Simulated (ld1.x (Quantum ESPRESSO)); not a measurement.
Pseudopotential generation for rhenium: PAW, BLYP, fully relativistic.

Input for ld1.x (Quantum ESPRESSO) 7.5:

```
&input
   title='Re', zed=75., rel=2, dft='BLYP', iswitch=3,
   config='[Xe] 4f14 5d5 6s2 6p0', rel_dist='average',
   nld=7, rlderiv=2.40, eminld=-8.0, emaxld=5.0, deld=0.04
 /
 &inputp
   pseudotype=3, lpaw=.true., tm=.true., lloc=-1, rcloc=0.55,
   nlcc=.false.,
   which_augfun='PSQ', rmatch_augfun=0.45,
   file_pseudopw='Re.UPF', file_wfcaegen='ae.wfc', file_wfcncgen='nc.wfc', file_beta='beta', file_chi='chi', file_wfcusgen='us.wfc'
 /
8
5S  1  0   2.00   0.00  1.45  1.95  0.0
6S  2  0   2.00   0.00  1.45  1.95  0.0
5P  2  1   6.00   0.00  1.60  1.85  0.0
6P  3  1   0.00   0.00  1.60  1.85  0.0
5D  3  2   5.00   0.00  1.75  2.20  0.0
5D  3  2   0.00   2.50  1.75  2.20  0.0
4F  4  3  14.00   0.00  0.45  0.60  0.0
4F  4  3   0.00  -2.75  0.45  0.60  0.0
 &test
   configts(1)='4f14 5s2 5p6 5d5 6s2 6p0'
 /
```

Command:

```bash
ld1.x < Re.in > Re.out
```

Resulting log (shortened: banner, matrices, multipoles, cross overlaps and the repeated all-electron block are left out):

```
[... start of the log left out ...]
     Wfc 6P LC norm =  0.99997639 SC norm =  0.00002300 missing  0.00000060
     Speed at rcutus      0.362 a.u.,  v/c =  0.002643,  (v/c)^2 =  0.00000698

     Wfc 6P LC norm =  0.99998236 SC norm =  0.00001453 missing  0.00000311
     Speed at rcutus      0.215 a.u.,  v/c =  0.001572,  (v/c)^2 =  0.00000247

     Wfc 5D LC norm =  0.99985332 SC norm =  0.00014665 missing  0.00000003
     Speed at rcutus      0.649 a.u.,  v/c =  0.004739,  (v/c)^2 =  0.00002246

     Wfc 5D LC norm =  0.99986548 SC norm =  0.00012954 missing  0.00000498
     Speed at rcutus      0.680 a.u.,  v/c =  0.004959,  (v/c)^2 =  0.00002460

     Wfc 4F LC norm =  0.99894836 SC norm =  0.00105164 missing  0.00000000
     Speed at rcutus      6.946 a.u.,  v/c =  0.050690,  (v/c)^2 =  0.00256943

     Wfc 4F LC norm =  0.99897134 SC norm =  0.00102864 missing  0.00000001
     Speed at rcutus      6.979 a.u.,  v/c =  0.050929,  (v/c)^2 =  0.00259381
      Wfc-us  5S rcutus= 1.930  Estimated cut-off energy=    15.45 Ry
      Wfc-us  6S rcutus= 1.930  Estimated cut-off energy=    31.45 Ry
      Wfc-us  5P rcutus= 1.836  Estimated cut-off energy=    25.57 Ry
      Wfc-us  5P rcutus= 1.836  Estimated cut-off energy=    25.11 Ry
      Wfc-us  6P rcutus= 1.836  Estimated cut-off energy=    47.35 Ry
      Wfc-us  6P rcutus= 1.836  Estimated cut-off energy=    45.32 Ry
      Wfc-us  5D rcutus= 2.187  Estimated cut-off energy=    24.25 Ry
      Wfc-us  5D rcutus= 2.187  Estimated cut-off energy=    24.14 Ry
      Wfc-us  5D rcutus= 2.187  Estimated cut-off energy=    44.35 Ry
      Wfc-us  5D rcutus= 2.187  Estimated cut-off energy=    43.89 Ry
      Wfc-us  4F rcutus= 0.596  Estimated cut-off energy=   438.76 Ry
      l=   3 integral=    0.000009462 r(ikk)     0.675374374

 %%%%%%%%%%%%%%%%%%%%%%%%%%%%%%%%%%%%%%%%%%%%%%%%%%%%%%%%%%%%%%%%%%%%%%%%%%%%%%
     Error in routine compute_chi (1):
     chi too large beyond r_c
 %%%%%%%%%%%%%%%%%%%%%%%%%%%%%%%%%%%%%%%%%%%%%%%%%%%%%%%%%%%%%%%%%%%%%%%%%%%%%%

     stopping ...
```

The run stopped because the function χ = (ε − T − V_loc)φ does not vanish beyond the cutoff radius.

The run took about 0.15 s on one core of a shared server CPU.
